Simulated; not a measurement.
Values are calculated unless marked as measured or tabulated.
Rn2.5+, 83.5 electrons, occupied as [Hg] 6p(up 2, down 1.5) (fractional occupations, a model configuration).

Level of theory: scalar-relativistic Kohn-Sham, SCAN, spin-polarised, spherical densities, finite nucleus; meta-GGA in the generalised Kohn-Sham scheme; Fermi nuclear charge, rms radius 5.6915 fm (a radial shooting solver on a logarithmic mesh with Libxc functionals).

Energy parts (hartree):
| part | energy |
|---|---|
| total | -23549.3086 |
| kinetic | 26986.6398 |
| electron-nucleus | -58988.6767 |
| Hartree | 8872.9810 |
| exchange-correlation | -420.2528 |

Orbitals (lengths in bohr, moments of r in powers of bohr; <r^-3> diverges for s and p1/2; r(90%) holds 90 % of the orbital's charge):
| orbital | occ. | eigenvalue (hartree) | r(90%) | <r^-3> |
|---|---|---|---|---|
| 1s up | 1 | -3626.817 | 0.0277 | - |
| 1s down | 1 | -3626.817 | 0.0277 | - |
| 2s up | 1 | -662.4323 | 0.0985 | - |
| 2s down | 1 | -662.4320 | 0.0985 | - |
| 2p up | 3 | -561.8826 | 0.0947 | 35870 |
| 2p down | 3 | -561.8822 | 0.0947 | 35870 |
| 3s up | 1 | -163.7149 | 0.239 | - |
| 3s down | 1 | -163.7145 | 0.239 | - |
| 3p up | 3 | -135.1420 | 0.248 | 8481 |
| 3p down | 3 | -135.1416 | 0.248 | 8481 |
| 3d up | 5 | -107.6557 | 0.233 | 993.8 |
| 3d down | 5 | -107.6552 | 0.233 | 993.8 |
| 4s up | 1 | -40.02452 | 0.510 | - |
| 4s down | 1 | -40.02402 | 0.510 | - |
| 4p up | 3 | -30.62940 | 0.551 | 2142 |
| 4p down | 3 | -30.62897 | 0.551 | 2142 |
| 4d up | 5 | -20.25263 | 0.591 | 225.6 |
| 4d down | 5 | -20.25201 | 0.591 | 225.6 |
| 4f up | 7 | -8.98741 | 0.639 | 47.95 |
| 4f down | 7 | -8.98651 | 0.639 | 47.96 |
| 5s up | 1 | -8.47052 | 1.09 | - |
| 5s down | 1 | -8.47005 | 1.09 | - |
| 5p up | 3 | -5.73332 | 1.24 | 442.5 |
| 5p down | 3 | -5.73361 | 1.24 | 442.2 |
| 5d up | 5 | -2.66726 | 1.58 | 34.80 |
| 5d down | 5 | -2.66616 | 1.58 | 34.85 |
| 6s up | 1 | -1.70629 | 2.58 | - |
| 6s down | 1 | -1.68027 | 2.56 | - |
| 6p up | 2 | -1.11261 | 3.14 | 62.10 |
| 6p down | 1.5 | -1.08759 | 3.17 | 61.61 |

The highest occupied level is 6p down at -29.595 eV. The electron density at the nucleus is 4.092e+06 e/bohr^3 (large components only). Summed over all electrons, <r^2> = 52.07 bohr^2, which gives a Langevin (diamagnetic) susceptibility term of -41.2 x 10^-6 cm^3/mol.

Timing: the calculation behind this took 0.36 s of wall time on one thread (processor not recorded).
